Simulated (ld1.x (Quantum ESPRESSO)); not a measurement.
## Building the PAW potential for Ac (LDA (PZ), scalar-relativistic).

Input for ld1.x (Quantum ESPRESSO) 7.5:

```
&input
   title='Ac', zed=89., rel=1, dft='PZ', iswitch=3,
   config='[Rn] 5f-2 6d1 7s2 7p0',
   nld=4, rlderiv=3.95, eminld=-5.0, emaxld=5.0, deld=0.02
 /
 &inputp
   pseudotype=3, lpaw=.true., tm=.true., lloc=-2, rcloc=2.00,
   nlcc=.true.,
   which_augfun='BESSEL', rmatch_augfun=1.65,
   file_pseudopw='Ac.UPF', file_wfcaegen='ae.wfc', file_wfcncgen='nc.wfc', file_beta='beta', file_chi='chi', file_wfcusgen='us.wfc'
 /
8
6S  1  0   2.00   0.00  2.00  2.30  0.0
7S  2  0   2.00   0.00  2.00  2.30  0.0
6P  2  1   6.00   0.00  2.65  3.15  0.0
7P  3  1   0.00   0.00  2.65  3.15  0.0
6D  3  2   1.00   0.00  3.10  3.65  0.0
6D  3  2   0.00   4.40  3.10  3.65  0.0
5F  4  3  -2.00   0.45  2.50  2.95  0.0
5F  4  3  -2.00   2.35  2.50  2.95  0.0
 &test
   configts(1)='6s2 6p6 6d1 7s2 7p0'
 /
```

Command:

```bash
ld1.x < Ac.in > Ac.out
```

Resulting log (shortened: banner, matrices, multipoles, cross overlaps and the repeated all-electron block are left out):

```
Program LD1 v.7.5
     --------------------------- All-electron run ----------------------------

     Ac
     scalar relativistic calculation

     atomic number is 89.00
     dft =PZ   lsd =0 sic =0 latt =0  beta=0.20 tr2=1.0E-14
     Exchange-correlation= PZ
                           (   1   1   0   0   0   0   0)
     mesh =1289 r(mesh) = 100.62127 a.u. xmin = -7.00 dx = 0.01250
     1 Ry =  13.60569312 eV, c = 137.03599908

     n l     nl                  e(Ry)          e(Ha)          e(eV)
     1 0     1S 1( 2.00)     -7867.5892     -3933.7946   -107044.0048
     2 0     2S 1( 2.00)     -1452.5068      -726.2534    -19762.3619
     2 1     2P 1( 6.00)     -1219.6429      -609.8214    -16594.0869
     3 0     3S 1( 2.00)      -362.1820      -181.0910     -4927.7370
     3 1     3P 1( 6.00)      -297.0093      -148.5046     -4041.0167
     4 0     4S 1( 2.00)       -89.9274       -44.9637     -1223.5252
     4 1     4P 1( 6.00)       -68.6173       -34.3086      -933.5854
     3 2     3D 1(10.00)      -237.6322      -118.8161     -3233.1507
     5 0     5S 1( 2.00)       -19.3205        -9.6602      -262.8685
     5 1     5P 1( 6.00)       -12.8697        -6.4348      -175.1008
     4 2     4D 1(10.00)       -46.2303       -23.1151      -628.9950
     6 0     6S 1( 2.00)        -3.0004        -1.5002       -40.8226
     5 2     5D 1(10.00)        -5.8927        -2.9463       -80.1742
     4 3     4F 1(14.00)       -22.1274       -11.0637      -301.0584
     6 1     6P 1( 6.00)        -1.4882        -0.7441       -20.2485
     6 2     6D 1( 1.00)        -0.1748        -0.0874        -2.3778
     7 0     7S 1( 2.00)        -0.3006        -0.1503        -4.0903
     7 1     7P 1( 0.00)        -0.0920        -0.0460        -1.2520

     final scf error:  5.7E-15 reached in  36 iterations

     Etot =  -51381.641982 Ry,  -25690.820991 Ha, -699082.852966 eV

     Ekin =   59686.520879 Ry,   29843.260440 Ha,  812076.486660 eV
     Encl = -129474.470707 Ry,  -64737.235354 Ha,-1761589.915703 eV
     Eh   =   19269.990523 Ry,    9634.995261 Ha,  262181.577533 eV
     Exc  =    -863.682677 Ry,    -431.841338 Ha,  -11751.001456 eV

     normalization and overlap integrals

     s(1S/1S) =  1.000000  <r> =   0.0143  <r2> =    0.0003  r(max) =   0.0086
     s(2S/2S) =  1.000000  <r> =   0.0602  <r2> =    0.0043  r(max) =   0.0510
     s(2P/2P) =  1.000000  <r> =   0.0556  <r2> =    0.0038  r(max) =   0.0428
     s(3S/3S) =  1.000000  <r> =   0.1553  <r2> =    0.0276  r(max) =   0.1439
     s(3P/3P) =  1.000000  <r> =   0.1588  <r2> =    0.0293  r(max) =   0.1457
     s(4S/4S) =  1.000000  <r> =   0.3378  <r2> =    0.1288  r(max) =   0.3203
     s(4P/4P) =  1.000000  <r> =   0.3628  <r2> =    0.1494  r(max) =   0.3409
     s(3D/3D) =  1.000000  <r> =   0.1443  <r2> =    0.0243  r(max) =   0.1193
     s(5S/5S) =  1.000000  <r> =   0.7135  <r2> =    0.5691  r(max) =   0.6696
     s(5P/5P) =  1.000000  <r> =   0.8046  <r2> =    0.7268  r(max) =   0.7493
     s(4D/4D) =  1.000000  <r> =   0.3775  <r2> =    0.1641  r(max) =   0.3452
     s(6S/6S) =  1.000000  <r> =   1.5965  <r2> =    2.8481  r(max) =   1.4533
     s(5D/5D) =  1.000000  <r> =   0.9611  <r2> =    1.0507  r(max) =   0.8597
     s(4F/4F) =  1.000000  <r> =   0.3788  <r2> =    0.1688  r(max) =   0.3009
     s(6P/6P) =  1.000000  <r> =   1.9754  <r2> =    4.3974  r(max) =   1.7531
     s(6D/6D) =  1.000000  <r> =   3.5370  <r2> =   14.9041  r(max) =   2.6482
     s(7S/7S) =  1.000000  <r> =   4.3023  <r2> =   20.8772  r(max) =   3.7112
     s(7P/7P) =  1.000000  <r> =   6.2057  <r2> =   43.8852  r(max) =   5.2011

     ------------------------ End of All-electron run ------------------------

     --------------------- Generating PAW atomic setup --------------------

      Generating local potential from pseudized AE potential:
      Matching radius rcloc =   2.0000
      Enforcing V''(0)=0 (lloc=-2)

      Local pseudo, rcloc= 1.986 Estimated cut-off energy=     8.04 Ry

      Computing core charge for nlcc:

       r > 1.30 : true rho core
       r < 1.30 : rho core = a sin(br)/r    a=  13.32  b=   2.08

      Integrated core pseudo-charge :  10.63
      Wfc-us  6S rcutus= 2.308  Estimated cut-off energy=    10.17 Ry
      Wfc-us  7S rcutus= 2.308  Estimated cut-off energy=    19.76 Ry
      Wfc-us  6P rcutus= 3.115  Estimated cut-off energy=     8.87 Ry
      Wfc-us  7P rcutus= 3.115  Estimated cut-off energy=    16.38 Ry
      Wfc-us  6D rcutus= 3.620  Estimated cut-off energy=     8.74 Ry
      Wfc-us  6D rcutus= 3.620  Estimated cut-off energy=    12.62 Ry
      Wfc-us  5F rcutus= 2.963  Estimated cut-off energy=    29.54 Ry
      Wfc-us  5F rcutus= 2.963  Estimated cut-off energy=    17.89 Ry

     Required augmentation: BESSEL   radius:    1.650000
     Suggested rho cutoff for augmentation:  55.60 Ry

     Estimated PAW energy = -911.507524 Ryd

     ------------------- End of pseudopotential generation -------------------

     Computing logarithmic derivative in   3.92605
     Computing logarithmic derivative in   3.92605
     Computing the partial wave expansion
     R is outside the sphere for l=    0 j= 0.00
     R is outside the sphere for l=    0 j= 0.00
     R is outside the sphere for l=    1 j= 0.00
     R is outside the sphere for l=    1 j= 0.00
     R is outside the sphere for l=    2 j= 0.00
     R is outside the sphere for l=    2 j= 0.00
     R is outside the sphere for l=    3 j= 0.00
     R is outside the sphere for l=    3 j= 0.00

     ---------------------- Testing the pseudopotential ----------------------

     Ac
     scalar relativistic calculation

     atomic number is 89.00   valence charge is 11.00
     dft = SLA  PZ   NOGX NOGC   lsd =0 sic =0 latt =0  beta=0.20 tr2=1.0E-14
     mesh =1289 r(mesh) = 100.62127 xmin = -7.00 dx = 0.01250

     n l     nl             e AE (Ry)        e PS (Ry)    De AE-PS (Ry)
     1 0     6S   1( 2.00)       -3.00040       -3.00036       -0.00005
     2 1     6P   1( 6.00)       -1.48823       -1.48820       -0.00004
     3 2     6D   1( 1.00)       -0.17477       -0.17476       -0.00001
     2 0     7S   1( 2.00)       -0.30063       -0.30063       -0.00001
     3 1     7P   1( 0.00)       -0.09202       -0.09202        0.00000

     eps = 2.5E-15  iter =  8

     Etot =  -51381.641982 Ry,  -25690.820991 Ha, -699082.852966 eV
     Etotps =  -911.507531 Ry,    -455.753766 Ha,  -12401.691750 eV

     Ekin =     123.396102 Ry,      61.698051 Ha,    1678.889499 eV
     Encl =    -217.255547 Ry,    -108.627773 Ha,   -2955.912300 eV
     Ehrt =      46.034798 Ry,      23.017399 Ha,     626.335331 eV
     Ecxc =    -863.682884 Ry,    -431.841442 Ha,  -11751.004280 eV
     (Ecc =     -16.301910 Ry,      -8.150955 Ha,    -221.798785 eV)

     ---------------------- End of pseudopotential test ----------------------
```

Generation and configuration tests took about 2.4 s on one core of a shared server CPU.
